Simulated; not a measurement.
Results of a calculation; reference values are marked as such.
Ir+, 76 electrons, occupied as [Kr] 4d10 4f14 5s2 5p5 5d7 6s2 (not the ground configuration). Code: a radial shooting solver on a logarithmic mesh with Libxc functionals. Model: Dirac Kohn-Sham, BP86, spin-unpolarised, spherical densities, point nucleus; open shells are shared between the two j in proportion to 2j + 1.

Unscreened Slater integrals over Kohn-Sham orbitals (cm^-1). Large and small components are both included. Empty in this configuration: 6p1/2.

F0(6s1/2,6s1/2): 76223
F0(6s1/2,5d5/2): 89194
G2(6s1/2,5d5/2): 22816
F0(6s1/2,5d3/2): 89848
G2(6s1/2,5d3/2): 21155
F0(6s1/2,5p3/2): 94254
G1(6s1/2,5p3/2): 7773.2
F0(6s1/2,6p1/2): 67843
G1(6s1/2,6p1/2): 44181
F0(5d5/2,5d5/2): 123280
F2(5d5/2,5d5/2): 63516
F4(5d5/2,5d5/2): 41882
F0(5d5/2,5d3/2): 125390
F2(5d5/2,5d3/2): 64608
G2(5d5/2,5d3/2): 64529
G4(5d5/2,5d3/2): 42585
F0(5d5/2,5p3/2): 141430
F2(5d5/2,5p3/2): 69508
G1(5d5/2,5p3/2): 83639
G3(5d5/2,5p3/2): 51649
F0(5d5/2,6p1/2): 75569
G3(5d5/2,6p1/2): 11357
F0(5d3/2,5d3/2): 127620
F2(5d3/2,5d3/2): 65872
F0(5d3/2,5p3/2): 144720
F2(5d3/2,5p3/2): 72242
G1(5d3/2,5p3/2): 88405
G3(5d3/2,5p3/2): 54606
F0(5d3/2,6p1/2): 75951
G1(5d3/2,6p1/2): 13587
F0(5p3/2,5p3/2): 171660
F2(5p3/2,5p3/2): 92510
F0(5p3/2,6p1/2): 78522
G2(5p3/2,6p1/2): 4173.9
F0(6p1/2,6p1/2): 62042

Time and hardware: the calculation behind this needed 0.22 s on one thread (processor not recorded).
